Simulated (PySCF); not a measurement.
**How the electrostatic solvation energy scales with the dielectric constant**

System: H6AlP (SMILES P.[AlH3]), singlet, geometry from GFN2-xTB (such geometries of metal compounds can be far from the true shape). Level: PBE/6-31G (PySCF). Sums are taken with unrounded values, so a last digit can differ.

IEF-PCM at a fixed geometry gives E(solvent) - E(gas) = -7.82 kcal/mol in water (ε = 78.3553). Other solvents: methanol (ε = 32.613), 2-propanol (ε = 19.264), chloroform (ε = 4.7113).

Estimate the other solvents by scaling with f(ε) = (ε - 1)/(2ε + 1) (Onsager, for a dipole).

f = 0.4905 for water; each estimate is -7.82 × f(ε)/0.4905.
| solvent | f(ε) | estimate (kcal/mol) | IEF-PCM run (kcal/mol) |
|---|---|---|---|
| methanol | 0.4774 | -7.61 | -7.61 |
| 2-propanol | 0.4621 | -7.37 | -7.36 |
| chloroform | 0.3561 | -5.68 | -5.66 |
The scaling leaves out higher multipoles, the cavity's shape and the solute's polarisation. Cavity and dispersion terms are in neither column.
